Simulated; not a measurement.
Computed with an electronic-structure code.

C2H7BSi, SMILES `[SiH3]B1CC1` at its PBE0-D4/def2-TZVP geometry, where that method's forces vanish. Charge 0, multiplicity 1.

```csv
atom,x (Å),y (Å),z (Å)
Si1,0.278,1.914,-0.306
B2,-0.050,-0.017,-0.004
C3,-0.937,-1.266,-0.020
C4,0.511,-1.375,0.437
H5,1.343,2.055,-1.339
H6,-0.913,2.681,-0.758
H7,0.778,2.531,0.955
H8,-1.210,-1.711,-0.973
H9,-1.721,-1.369,0.726
H10,1.216,-1.892,-0.209
H11,0.705,-1.551,1.492
```

Question: For each bond, give half the difference of the two atoms' forces along it (eV/Å; positive pushes the atoms apart) under PBE-D4, r2SCAN-D4, B3LYP-D4, ωB97M-V in def2-TZVPP. (Best estimate.)

Answer: The calculation gave: 
| bond | length (Å) | PBE-D4 | r2SCAN-D4 | B3LYP-D4 | ωB97M-V |
| --- | --- | --- | --- | --- | --- |
| Si1–B2 | 1.982 | -0.22 | -0.06 | 0.01 | 0.05 |
| Si1–H5 | 1.491 | 0.12 | 0.00 | -0.06 | -0.12 |
| Si1–H6 | 1.487 | 0.09 | -0.01 | -0.05 | -0.11 |
| Si1–H7 | 1.490 | 0.12 | 0.00 | -0.06 | -0.12 |
| B2–C3 | 1.532 | 0.14 | 0.09 | 0.09 | 0.11 |
| B2–C4 | 1.534 | 0.13 | 0.09 | 0.10 | 0.11 |
| C3–C4 | 1.523 | 0.10 | 0.15 | 0.24 | 0.23 |
| C3–H8 | 1.087 | 0.09 | -0.05 | -0.09 | -0.11 |
| C3–H9 | 1.087 | 0.09 | -0.05 | -0.09 | -0.11 |
| C4–H10 | 1.087 | 0.09 | -0.05 | -0.09 | -0.11 |
| C4–H11 | 1.087 | 0.09 | -0.05 | -0.09 | -0.11 |

B3LYP here is the variant with VWN-RPA as its local correlation; programs differ in this.

Wall-clock times of runs on this molecule (11 atoms): PBE-D4/def2-TZVPP single point, 3.8 s; PBE0-D4/def2-TZVPP single point, 4.2 s; r2SCAN-D4/def2-TZVPP single point, 7 s; B97M-V/def2-TZVPP single point, 14 s; PBE0-D4/def2-TZVP relaxation, 34 s; PBE0-D4/def2-TZVP vibrational analysis, 3.4 min. They ran on 2 threads of Arm Neoverse V1. The hosts were shared, so the times are rough. The program was a development build.
